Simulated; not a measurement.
Reactions of `SCc1ccccc1`.

Isolated molecules relaxed with PBE0-D4/def2-TZVP; ΔE leaves out vibrations. CCSD(T)/CBS is the MP2 limit (def2-TZVPP, def2-QZVPP) plus CCSD(T) − MP2 in def2-TZVPP, frozen cores. This one scheme is used for every species, atoms too. For atomizations the MP2-based limit and the directly extrapolated one differ by several kJ/mol either way, and by 10 to 25 for some Ge, Se and Sn compounds, so smaller differences from it don't rank the levels. DFT in def2-TZVPP. B3LYP here is the variant with VWN-RPA as its local correlation; programs differ in this. No spin–orbit coupling; open shells (•) take unrestricted orbitals. Spin–orbit coupling would lower the free atoms: a little for C, S. One conformer a species, not always the lowest.

| reaction | MP2/CBS(def2) (kJ/mol) | ωB97X-V (kJ/mol) | B3LYP-D4 (kJ/mol) | CCSD/CBS(def2) (kJ/mol) | CCSD(T)/CBS(def2) (kJ/mol) |
| --- | --- | --- | --- | --- | --- |
| `SCc1ccccc1` → `CSc1ccccc1` | 0 | 4 | 1 | 6 | 4 |
| `SCc1ccccc1` + CH₃NH₂ → `CNCS` + `c1ccccc1` | 42 | 32 | 34 | 33 | 35 |
| `SCc1ccccc1` → `[CH2]` (triplet) + `Sc1ccccc1` | 450 | 448 | 428 | 427 | 438 |
| `SCc1ccccc1` + H–F → `FCc1ccccc1` + H₂S | 58 | 25 | 30 | 38 | 42 |
| `SCc1ccccc1` + `F[SiH]1CN1` → `F[SiH]1CN1CS` + `c1ccccc1` | 23 | 17 | 13 | 19 | 19 |
| `SCc1ccccc1` + H–F → `Fc1ccccc1` + CH₃SH | 66 | 29 | 33 | 46 | 50 |
| `SCc1ccccc1` → 7 C• + 8 H• + S• | 7373 | 7212 | 7219 | 7054 | 7187 |
| `SCc1ccccc1` + H₂ → `c1ccccc1` + CH₃SH | -37 | -50 | -48 | -54 | -46 |
| `SCc1ccccc1` + NH₃ → `NCc1ccccc1` + H₂S | 34 | 22 | 26 | 25 | 27 |

Largest T1 diagnostic: 0.012, for `F[SiH]1CN1CS`.

Wall times of runs on species here (2 to 17 atoms): PBE0-D4/def2-TZVPP single point (17 runs), 0.05 to 12 s each on 2 to 4 threads, plus one NVIDIA H100 GPU for 5 of the runs; PBE0-D4/def2-TZVP vibrational analysis (13 runs), 0.15 s to 10 min each on 2 to 4 threads, plus one NVIDIA H100 GPU for 2 of the runs. They ran on various AMD EPYC, Arm Neoverse and Intel Xeon processors (where recorded). Some hosts and some GPUs were shared with other jobs. The program was a development build.
